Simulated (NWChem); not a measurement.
System: CHF2NOSi; SMILES F[Si]1(F)N=CO1

The following NWChem deck was run.

```
start job
memory heap 200 mb stack 900 mb global 1100 mb
geometry units angstroms noautoz
  F     -0.026898     1.273909     1.277283
  Si    -0.067363     0.324680     0.000000
  F     -0.026898     1.273909    -1.277283
  N     -1.099835    -1.087979     0.000000
  C      0.025464    -1.706902     0.000000
  O      1.139208    -0.902396     0.000000
  H      0.202097    -2.792330     0.000000
end
basis spherical
  F library def2-svp
  Si library def2-svp
  N library def2-svp
  C library def2-svp
  O library def2-svp
  H library def2-svp
end
dft
  xc b3lyp
  iterations 150
  mulliken
end
task dft energy
```

Output (shortened):

```
             Northwest Computational Chemistry Package (NWChem) 7.3.0
             --------------------------------------------------------

 CS  symmetry detected

                             Geometry "geometry" -> ""
                             -------------------------

 Output coordinates in angstroms (scale by  1.889725989 to convert to a.u.)

  No.       Tag          Charge          X              Y              Z
 ---- ---------------- ---------- -------------- -------------- --------------
    1 F                    9.0000     0.00180680    -1.28161442     1.27728300
    2 Si                  14.0000    -0.06459982    -0.33384690     0.00000000
    3 F                    9.0000     0.00180680    -1.28161442    -1.27728300
    4 N                    7.0000    -1.13531502     1.05005080     0.00000000
    5 C                    6.0000    -0.02736133     1.69951376     0.00000000
    6 O                    8.0000     1.10796548     0.92576403     0.00000000
    7 H                    1.0000     0.11952449     2.78936591     0.00000000

 Effective nuclear repulsion energy (a.u.)     314.7801776235

      Symmetry information
      --------------------

 Group name             Cs
 Group number              2
 Group order               2
 No. of unique centers     6

                                 NWChem DFT Module
                                 -----------------

 Summary of "ao basis" -> "ao basis" (spherical)
 ------------------------------------------------------------------------------
       Tag                 Description            Shells   Functions and Types
 ---------------- ------------------------------  ------  ---------------------
 F                          def2-svp                 6       14   3s2p1d
 Si                         def2-svp                 8       18   4s3p1d
 N                          def2-svp                 6       14   3s2p1d
 C                          def2-svp                 6       14   3s2p1d
 O                          def2-svp                 6       14   3s2p1d
 H                          def2-svp                 3        5   2s1p

      Symmetry analysis of basis
      --------------------------

        a'         61
        a"         32

            General Information
            -------------------
          SCF calculation type: DFT
          Wavefunction type:  closed shell.
          No. of atoms     :     7
          No. of electrons :    54
           Alpha electrons :    27
            Beta electrons :    27
          Charge           :     0
          Spin multiplicity:     1
          Use of symmetry is: on ; symmetry adaption is: on
          Maximum number of iterations: 150
          AO basis - number of functions:    93
                     number of shells:    41
          Convergence on energy requested:  1.00D-06
          Convergence on density requested:  1.00D-05
          Convergence on gradient requested:  5.00D-04

              XC Information
              --------------
                         B3LYP Method XC Potential
                     Hartree-Fock (Exact) Exchange  0.200
                        Slater Exchange Functional  0.800 local
                    Becke 1988 Exchange Functional  0.720 non-local
              Lee-Yang-Parr Correlation Functional  0.810
                  VWN I RPA Correlation Functional  0.190 local

             Grid Information
             ----------------
          Grid used for XC integration:  medium
          Radial quadrature: Mura-Knowles
          Angular quadrature: Lebedev.
          Tag              B.-S. Rad. Rad. Pts. Rad. Cut. Ang. Pts.
          ---              ---------- --------- --------- ---------
          F                   0.50       49          11.0       434
          Si                  1.10       88          10.0       590
          N                   0.65       49           7.0       434
          C                   0.70       49           8.0       434
          O                   0.60       49           7.0       434
          H                   0.35       45          10.0       434
          Grid pruning is: on
          Number of quadrature shells:   329
          Spatial weights used:  Erf1

      Superposition of Atomic Density Guess
      -------------------------------------

 Sum of atomic energies:        -654.38299207

      Non-variational initial energy
      ------------------------------

 Total energy =    -656.579166
 1-e energy   =   -1532.975190
 2-e energy   =     561.615846
 HOMO         =      -0.377304
 LUMO         =       0.012506

      Symmetry analysis of molecular orbitals - initial
      -------------------------------------------------

  Numbering of irreducible representations:

     1 a'          2 a"

  Orbital symmetries:

     1 a'          2 a'          3 a"          4 a'          5 a'
     6 a'          7 a'          8 a'          9 a"         10 a'
    11 a'         12 a'         13 a"         14 a'         15 a'
    16 a'         17 a"         18 a'         19 a'         20 a"
    21 a'         22 a"         23 a'         24 a"         25 a'
    26 a"         27 a'         28 a"         29 a'         30 a'
    31 a'         32 a"         33 a'         34 a'         35 a'
    36 a'         37 a"

     ---------------------------------------------
      Total Density - Mulliken Population Analysis
     ---------------------------------------------

    Atom       Charge   Shell Charges
 -----------   ------   -------------------------------------------------------
    1 F    9     9.54   1.99  1.14  0.78  3.50  2.12  0.00
    2 Si  14    12.22   2.00  1.99  0.72  0.09  5.93  0.76  0.31  0.42
    3 F    9     9.54   1.99  1.14  0.78  3.50  2.12  0.00
    4 N    7     7.82   1.99  1.11  0.63  2.48  1.59  0.02
    5 C    6     5.27   1.99  0.92  0.23  1.53  0.50  0.09
    6 O    8     8.72   1.99  1.12  0.71  2.98  1.91  0.01
    7 H    1     0.91   0.67  0.22  0.02

[...]
```

Level: B3LYP/def2-SVP. Structure relaxed at the PBE0/def2-SVP level. B3LYP is NWChem's, with the RPA form of VWN correlation.
